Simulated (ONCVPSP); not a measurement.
## Building the ONCV potential for promethium (Pm) (PBE, scalar-relativistic).

ONCVPSP 4.0.1 input, shortened (lines: element, Z, core and valence counts, functional; n l f; lmax; l rc ep ncon nbas qcut; lloc lpopt rc5 dvloc0; l nproj debl; icmod fcfact rcfact), PBE, scalar-relativistic:

```
  Pm 61.00    9    5        4      upf
    1    0    2.00
    2    0    2.00
    2    1    6.00
    3    0    2.00
    3    1    6.00
    3    2   10.00
    4    0    2.00
    4    1    6.00
    4    2   10.00
    4    3    5.00
    5    0    2.00
    5    1    6.00
    5    2    1.00
    6    0    1.00
    3
    0    2.30    0.00    4    8    6.60
    1    2.15    0.00    4    8    6.20
    2    3.10    0.00    4    9    5.90
    3    1.00    0.00    4    9   18.50
    3    5    1.00    0.00
    0    2    3.40
    1    1    1.00
    2    2    3.70
    3    0    3.30
    1    0.40    0.00
```

All-electron outer shells of the reference configuration (PBE, scalar-relativistic, ld1.x):

| shell | level (eV) | outermost node (bohr) | outermost maximum (bohr) |
| --- | --- | --- | --- |
| 4d | -121.73 | 0.29 | 0.60 |
| 5s | -40.72 | 0.70 | 1.29 |
| 5p | -21.60 | 0.75 | 1.48 |
| 6s | -3.15 | 1.74 | 3.82 |
| 5d | -1.20 | 0.86 | 2.29 |
| 4f | -1.10 | – | 0.64 |

Is a potential produced?

No. ONCVPSP 4.0.1 stopped with "sratom123: lschfb convergence ERROR n,l,iter= 4 3 4": the all-electron bound-state solver failed for one shell.

Timing: the ONCVPSP run behind this lasted 0.07 s of wall time on one thread (processor not recorded).
